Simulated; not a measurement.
Coupled-cluster diagnostics for W(C6H5Cl)(CO)3 (C9H5ClO3W).

Geometry of the singlet (r2SCAN-D4/def2-SVP):

Cartesian coordinates in Å:
```
W -0.109 0.018 0.714
C -0.052 1.244 -1.308
Cl -0.349 2.936 -1.549
C -1.136 0.329 -1.425
C -0.873 -1.057 -1.225
C 0.450 -1.534 -1.015
C 1.505 -0.590 -0.876
C 1.280 0.804 -1.069
H -2.143 0.696 -1.628
H -1.703 -1.766 -1.276
H 0.641 -2.600 -0.886
H 2.518 -0.937 -0.655
H 2.093 1.528 -1.004
C -0.568 1.693 1.687
O -0.832 2.703 2.191
C 1.166 -0.406 2.180
O 1.948 -0.672 2.995
C -1.504 -0.909 1.786
O -2.334 -1.479 2.363
```

In the def2 sets W takes a core potential; there is no spin–orbit coupling. Correlated methods freeze 17 core orbitals; core or outer-core shells of W are correlated, in sets that lack core-valence functions.

Estimate the CCSD(T) correlation energy, the shares of MP2 and (T), T1 and the reference's ⟨S²⟩ for: charge 0, singlet, own geometry in def2-SVP; and the rough time on 2 threads of AMD EPYC 7R13 on a shared host and a share (18 GiB) of an NVIDIA H100 80GB HBM3.


```
                          state     basis  correlation (eV)  MP2 share (%)  (T) share (%)     T1  ⟨S²⟩ (pure)  wall time
charge 0, singlet, own geometry  def2-SVP           -63.907           97.3            5.0  0.019  0.00 (0.00)       19 s
```
Customary marks for T1 are 0.02 (closed shells), 0.045 (open shells) and about 0.05 (3d metals). T1 stays under 0.02 throughout.
